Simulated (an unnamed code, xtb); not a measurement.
## Isomers of C6H7FOS in order of energy

6 gas-phase structures of C6H7FOS, from a drawn sample of its isomers (lower ones may exist). Each was relaxed with GFN2-xTB; where two conformers were screened, the lower at r2SCAN-D4/def2-SVP is listed:

A. `C[S@](=O)C1=CC=C(F)C1`, a singlet
B. `C=CC1=C[S@@](=O)[C@H](F)C1`, a singlet
C. `CSC1=C[C@H](F)CC1=O`, a singlet
D. `C/C=C1/CC=C(F)[S@@]1=O`, a singlet
E. `CSC1=C(F)CC=CO1`, a singlet
F. `COC(=S)C1=C[C@H](F)C1`, a singlet

Task: Estimate their order in r2SCAN-D4/def2-SVP energy at these geometries, lowest first.

Result: Calculated order at r2SCAN-D4/def2-SVP: C (0.000), E (0.999), F (1.346), A (2.162), B (2.317), D (2.488) eV.

Energies above the lowest of each column, in eV; the last columns are at B3LYP/def2-SVP geometries and were run for some of them only (a dash: not run or not comparable):

```
structure  GFN2-xTB  HF/STO-3G  r2SCAN-D4/def2-SVP  B3LYP/def2-SVP  CCSD(T)/def2-SVP + ΔMP2/def2-TZVPP
        C     0.000      0.000               0.000           0.000                               0.000
        E     0.324      0.331               0.999           0.876                               1.006
        F     0.744      1.882               1.346               –                                   –
        A     0.915      5.612               2.162               –                                   –
        B     1.110      5.769               2.317               –                                   –
        D     1.093      5.606               2.488               –                                   –
```

Every level run on C puts it lowest or level with the lowest. Some further structures that were screened fall inside this span and aren't listed. Flexible structures stand in one conformer each, not always the lowest. Frequencies (GFN2-xTB) were run for C, E alone. ΔMP2 is the change of the MP2 energy from the smaller to the larger basis.

Over these structures GFN2-xTB departs from r2SCAN-D4/def2-SVP by 0.429 eV on average once a common shift is removed. The r2SCAN-D4/def2-SVP energy: about 2.6 s on a shared host (unnamed code, xtb 6.7.1).

Hardware for the timed runs behind this: 4 threads of Arm Neoverse V2. The machines were shared, and the unnamed code was a development build.
